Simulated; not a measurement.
All-electron atom: Sr I in [Kr] 5s2 (the NIST ground configuration). Calculated with a radial shooting solver on a logarithmic mesh with Libxc functionals: scalar-relativistic Kohn-Sham, exchange-only B88, spin-polarised, spherical densities, point nucleus.

Normalised radial functions P(r) = r R(r), r in bohr:

```
   r/bohr * 4s (the largest magnitude, 0.986, reaches the edge; | marks zero)
 0.001527                             |*
 0.001778                             |*
 0.002053                             |*
  0.00239                             | *
  0.00276                             | *
 0.003214                             | *
 0.003711                             | *
  0.00432                             | *
  0.00499                             |  *
 0.005809                             |  *
 0.006708                             |  *
  0.00781                             |   *
 0.009019                             |   *
   0.0105                             |   *
  0.01213                             |    *
  0.01412                             |    *
   0.0163                             |    *
  0.01898                             |    *
  0.02192                             |    *
  0.02552                             |    *
  0.02947                             |   *
  0.03403                             |   *
  0.03962                             | *
  0.04576                             |*
  0.05327                            *|
  0.06152                          *  |
  0.07162                        *    |
  0.08271                      *      |
  0.09629                     *       |
   0.1112                    *        |
   0.1295                    *        |
   0.1495                      *      |
   0.1741                         *   |
    0.201                             *
    0.234                             |    *
   0.2703                             |        *
   0.3146                             |            *
   0.3634                             |             *
    0.423                             |            *
   0.4885                             |        *
   0.5687                             | *
   0.6568                       *     |
   0.7585               *             |
    0.883        *                    |
     1.02    *                        |
    1.187  *                          |
    1.371   *                         |
    1.596       *                     |
    1.843            *                |
    2.146                 *           |
    2.478                      *      |
    2.885                         *   |
    3.332                           * |
    3.879                            *|
     4.48                             *
    5.215                             *
    6.023                             *
    7.012                             *
    8.098                             *
    9.427                             *
    10.89                             *
    12.67                             *
    14.64                             *
```

4s: eigenvalue -39.860 eV, 3 radial nodes at r = 0.0499, 0.203, 0.594 bohr, <r> = 1.36 bohr, 90 % of the charge inside 1.99 bohr.

Time and hardware: the run behind this took 0.18 s of wall time on one thread (processor not recorded).
